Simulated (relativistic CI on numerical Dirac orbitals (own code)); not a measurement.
Radial Dirac CI calculation of Lv83+.

Command:

```sh
python run_levels.py task.json out
```

Input:

```
atom Lv  Z=116  charge=83  electrons=33
nucleus A=293  rms_radius_fm=6.1226
hamiltonian dirac-coulomb  breit=on  qed=on  c_scale=1
orbitals kli  potential=per-configuration
slater_scale 1
correlation none
mixing on
grid step=0.0125 r_max=3
scf mixing=0.4 start=green max_iterations=150 tolerance=2e-08 node_fill=0.05
configurations
  [Ar] 3d10 4s2 4p3
  [Ar] 3d10 4s2 4p2 4d
  [Ar] 3d10 4s 4p4
end
```

Output:

```
SCF 1: [Ar] 3d10 4s2 4p3
 iter      energy (Ha)   residual   last orbital (Ha)
    1    -44743.020800   9.66e+00   -359.41524
    2    -44953.773639   5.60e+00   -318.02806
    3    -45057.419112   2.18e-01   -267.39054
    4    -45057.659886   1.03e-01   -267.39803
    5    -45057.708657   9.72e-04   -266.69466
    6    -45057.708530   2.42e-05   -266.69869
    7    -45057.708526   9.61e-06   -266.69833
    8    -45057.708526   1.67e-07   -266.69839
    9    -45057.708526   9.56e-08   -266.69839
   10    -45057.708526   1.45e-10   -266.69839
SCF 2: [Ar] 3d10 4s2 4p2 4d
 iter      energy (Ha)   residual   last orbital (Ha)
    1    -44710.636329   9.66e+00   -343.29645
    2    -44922.296243   5.60e+00   -300.11348
    3    -45026.309314   2.20e-01   -247.91976
    4    -45026.558318   1.03e-01   -247.97850
    5    -45026.605673   1.02e-03   -247.24665
    6    -45026.605556   1.05e-04   -247.25059
    7    -45026.605542   8.41e-06   -247.25060
    8    -45026.605542   2.09e-07   -247.25066
    9    -45026.605542   1.26e-07   -247.25066
   10    -45026.605542   1.03e-10   -247.25066
SCF 3: [Ar] 3d10 4s 4p4
 iter      energy (Ha)   residual   last orbital (Ha)
    1    -44704.536799   9.66e+00   -359.41524
    2    -44915.842406   5.60e+00   -317.93933
    3    -45019.713520   2.17e-01   -267.23656
    4    -45019.947965   1.02e-01   -267.25594
    5    -45019.996370   1.03e-03   -266.54754
    6    -45019.996230   2.25e-05   -266.55249
    7    -45019.996227   9.28e-06   -266.55212
    8    -45019.996226   1.65e-07   -266.55218
    9    -45019.996226   9.54e-08   -266.55218
   10    -45019.996226   1.55e-10   -266.55218
orbital energies (Ha): 3s -651.3669  3p1/2 -634.6781  3p3/2 -510.8847  3d3/2 -484.8145  3d5/2 -464.2188  4s -318.4557  4p1/2 -310.6704  4p3/2 -266.6984
configuration averages (Ha): Dirac-Coulomb, Breit, QED
  4s2 4p3                     -45057.708526   85.441018   64.199462
  4s2 4p2 4d                  -45026.605542   85.174712   64.112805
  4s 4p4                      -45019.996226   85.433651   63.947947
levels: no., configuration, term, J, E (cm-1), weight
   1 4s2 4p3                2P*  3/2              0.0  0.50
   2 4s2 4p2 4d             2D   3/2        2532898.7  0.44
   3 4s2 4p2 4d             2D   5/2        4286142.1  0.37
   4 4s2 4p3                4S*  3/2        9410021.8  0.56
   5 4s2 4p3                2D*  5/2        9484956.3  1.00
   6 4s2 4p3                2P*  1/2        9600104.9  1.00
   7 4s 4p4                 4P   5/2       11198710.8  0.66
   8 4s 4p4                 2S   1/2       11444061.4  0.63
   9 4s 4p4                 2P   3/2       11452425.7  0.48
  10 4s2 4p2 4d             4F   5/2       11918077.7  0.46
  11 4s2 4p2 4d             4D   1/2       11937079.6  0.80
  12 4s2 4p2 4d             4F   3/2       11937926.9  0.40
  13 4s2 4p2 4d             2G   7/2       12000788.7  0.58
  14 4s2 4p2 4d             2D   5/2       12242381.2  0.39
lowest total energy -44951.331775 Ha
end: converged
```

Against the reference input this run has: end of the grid at 3.0 bohr. The reference run ends at -44951.331775 Ha with Breit and QED terms. The change (end of the grid at 3.0 bohr) leaves the energy and the levels as they were.
